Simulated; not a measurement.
Reactions of `[AlH2][CH2]C[TeH]`.

Computed with an electronic-structure code on PBE0-D4/def2-TZVP structures; ΔE is electronic, products minus reactants. CCSD(T)/CBS adds triple-zeta CCSD(T) − MP2 to the extrapolated MP2 energy (def2 sets, frozen cores). This one scheme is used for every species. Functionals use def2-TZVPP. B3LYP here is the variant with VWN-RPA as its local correlation; programs differ in this. def2 core potentials past Kr. For I, Te outer-core shells are correlated without core-valence functions, which leaves a few kJ/mol of doubt a bond. One conformer a species, not always the lowest.

```csv
reaction,B3LYP-D4 (kJ/mol),r2SCAN-D4 (kJ/mol),ωB97M-V (kJ/mol),ωB97X-V (kJ/mol),CCSD(T)/CBS(def2) (kJ/mol)
`[AlH2][CH2]C[TeH]` + `[CH3][AlH][CH3]` → `[CH3][Al]([CH3])[TeH]` + `C[CH2][AlH2]`,-160,-169,-164,-163,-163
`[AlH2][CH2]C[TeH]` + `C[Si](O)(F)Cl` → `C[Si](F)(Cl)[O][AlH2]` + `CC[TeH]`,-179,-175,-175,-177,-178
`[AlH2][CH2]C[TeH]` + H–F → `[F][AlH2]` + `CC[TeH]`,-203,-203,-201,-204,-199
`[AlH2][CH2]C[TeH]` + `O[SiH2][SiH3]` → `O[SiH]([SiH3])[TeH]` + `C[CH2][AlH2]`,-105,-111,-108,-106,-104
`[AlH2][CH2]C[TeH]` + `C[SiH2]N` → `C[SiH2][NH][AlH2]` + `CC[TeH]`,-122,-122,-120,-121,-122
`[AlH2][CH2]C[TeH]` + `C=C(Cl)I` → `C=C(Cl)[TeH]` + `[AlH2][CH2]CI`,-17,-18,-17,-16,-16
`[AlH2][CH2]C[TeH]` + `BS` → `B[S][AlH2]` + `CC[TeH]`,-111,-114,-112,-113,-116
```

Largest T1 diagnostic: 0.015, for `BS`.

Wall-clock times of runs on species here (2 to 12 atoms): PBE0-D4/def2-TZVPP single point (18 runs), 0.15 to 6 s each; PBE0-D4/def2-TZVP vibrational analysis (15 runs), 1.2 s to 2.5 min each. They ran on 2 to 4 threads of various AMD EPYC and Arm Neoverse processors (where recorded). Some hosts were shared, so the times are rough. The program was a development build.
